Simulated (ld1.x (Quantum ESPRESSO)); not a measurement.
# Logarithmic derivatives: samarium (Sm), TM semilocal

```json
{"Element": "Sm (Z = 62)", "Generator": "ld1.x (Quantum ESPRESSO) 7.5", "Type": "norm-conserving Troullier–Martins (semilocal form)", "Functional": "Wu–Cohen", "Relativity": "scalar-relativistic", "Frozen core": "[Kr] 4d10 4f5", "Valence charge": "11", "Reference configuration": "5s2 5p6 5d1 6s2 6p0", "Partial waves": "5s (bound): rc 1.60 bohr; 5p (bound): rc 1.22 bohr; 5d (bound): rc 2.00 bohr", "Local potential": "the d channel", "Core correction": "Bessel-smoothed model core inside 1.15 bohr"}
```

Occupied shells without a wave of their own: 6s. They enter only through the test configuration that unscreens the potential, and ld1.x also counts them in the model core charge.

The phase is arctan(r·u′/u) with u = r·R(r), unwrapped; energies in Ry, scanned from -5 to 5 Ry. A pole is an energy at which the radial function vanishes at the test radius. The pseudo phase is shifted by a multiple of π to meet the all-electron one at the reference energy, and phase errors are pseudo minus all-electron; the curves can meet again beyond the range given. Levels narrower than the energy grid can be missing from the lists of poles.

| channel | radius (bohr) | reference energy (Ry) | poles, all-electron | poles, pseudo | unbroken range about the reference energy with phases within 0.05 rad | phase error 1 Ry above the reference energy (rad) |
| --- | --- | --- | --- | --- | --- | --- |
| s | 2.21 | -3.43 | -2.85 | -2.85 | below 0.8 | -0.001 |
| p | 2.21 | -1.91 | -0.84 | -0.85 | below 2.1 | -0.002 |
| d | 2.21 | -0.20 | 2.29 | 2.24 | the whole range | -0.002 |

ld1.x takes every shell without a wave as core, so the model core holds the 6s electrons as well and exchange and correlation see them twice. This cancels in the reference configuration, but the file is broken for other ones, and its errors say nothing about a proper core correction.

Phases in the s channel:

| E (Ry) | all-electron | pseudo |
| --- | --- | --- |
| -5.00 | 1.215 | 1.214 |
| -4.74 | 1.162 | 1.161 |
| -4.48 | 1.073 | 1.071 |
| -4.22 | 0.893 | 0.890 |
| -3.96 | 0.397 | 0.392 |
| -3.70 | -0.692 | -0.694 |
| -3.44 | -1.254 | -1.254 |
| -3.18 | -1.454 | -1.455 |
| -2.92 | -1.552 | -1.552 |
| -2.66 | -1.611 | -1.612 |
| -2.40 | -1.652 | -1.653 |
| -2.14 | -1.684 | -1.686 |
| -1.88 | -1.711 | -1.714 |
| -1.62 | -1.735 | -1.738 |
| -1.36 | -1.758 | -1.762 |
| -1.10 | -1.780 | -1.786 |
| -0.84 | -1.804 | -1.811 |
| -0.58 | -1.828 | -1.838 |
| -0.32 | -1.855 | -1.868 |
| -0.06 | -1.886 | -1.903 |
| 0.20 | -1.922 | -1.945 |
| 0.46 | -1.965 | -1.997 |
| 0.72 | -2.018 | -2.065 |
| 0.98 | -2.085 | -2.155 |
| 1.24 | -2.175 | -2.283 |
| 1.50 | -2.298 | -2.471 |
| 1.76 | -2.473 | -2.749 |
| 2.02 | -2.721 | -3.129 |
| 2.28 | -3.053 | -3.534 |
| 2.54 | -3.419 | -3.858 |
| 2.80 | -3.739 | -4.082 |
| 3.06 | -3.974 | -4.231 |
| 3.32 | -4.138 | -4.335 |
| 3.58 | -4.254 | -4.410 |
| 3.84 | -4.338 | -4.467 |
| 4.10 | -4.402 | -4.512 |
| 4.36 | -4.452 | -4.548 |
| 4.62 | -4.491 | -4.578 |
| 4.88 | -4.524 | -4.603 |

The run behind this took 2.3 s of wall time on one thread (processor not recorded).
